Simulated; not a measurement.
Values are calculated unless marked as measured or tabulated.
Neutral berkelium, configuration [Rn] 5f9 7s2. Level of theory: Dirac Kohn-Sham, PBE, spin-unpolarised, spherical densities, point nucleus; open shells fill j = l - 1/2 first (a radial shooting solver on a logarithmic mesh with Libxc functionals).

X-ray form factor f0, the Fourier transform of the density (f0(0) = 97):

sin(theta)/lambda (1/angstrom)  f0 (electrons)
0.05                                    95.408
0.1                                     91.635
0.15                                    87.086
0.2                                     82.340
0.25                                    77.616
0.3                                     73.085
0.4                                     65.034
0.5                                     58.421
0.6                                     52.957
0.8                                     44.371
1                                       37.897
1.25                                    31.655
1.5                                     26.640
2                                       19.333

Timing: the run behind this took 0.24 s on one thread (processor not recorded).
